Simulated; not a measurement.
Family: M6O4(OH)4(formate)12 clusters. All species are isolated molecules in the gas phase. Each species was relaxed from one start; no search for lower structures was made at this level. Multiplicities of some members were assumed. In the def2 sets, heavy atoms carry core potentials.

The HOMO from two functionals at the same geometries (PBE-D3(BJ)/def2-SVP), both: PBE-D3(BJ)/def2-SVP and B3LYP-D3(BJ)/def2-SVP. B3LYP has the VWN-RPA correlation part, as in Gaussian.

```json
[
 {"species": "Zr6 (Zr6O4(OH)4(HCO2)12)", "PBE-D3(BJ)/def2-SVP (eV)": "-6.55", "B3LYP-D3(BJ)/def2-SVP (eV)": "-7.81"},
 {"species": "Hf6 (Hf6O4(OH)4(HCO2)12)", "PBE-D3(BJ)/def2-SVP (eV)": "-6.53", "B3LYP-D3(BJ)/def2-SVP (eV)": "-7.79"},
 {"species": "Zr3Hf3, Hf on one face (Zr3Hf3O4(OH)4(HCO2)12, Hf on one face)", "PBE-D3(BJ)/def2-SVP (eV)": "-6.54", "B3LYP-D3(BJ)/def2-SVP (eV)": "-7.80"},
 {"species": "Zr5Ti (Zr5TiO4(OH)4(HCO2)12)", "PBE-D3(BJ)/def2-SVP (eV)": "-6.51", "B3LYP-D3(BJ)/def2-SVP (eV)": "-7.77"},
 {"species": "Zr4Hf2, Hf opposite (Zr4Hf2O4(OH)4(HCO2)12, Hf opposite)", "PBE-D3(BJ)/def2-SVP (eV)": "-6.54", "B3LYP-D3(BJ)/def2-SVP (eV)": "-7.80"}
]
```

Over these rows, drawn at random from the members with no instability flagged (it was tested for open shells, ions and some series alone), PBE minus B3LYP-D3(BJ): mean +1.26 eV, from +1.25 eV to +1.26 eV.
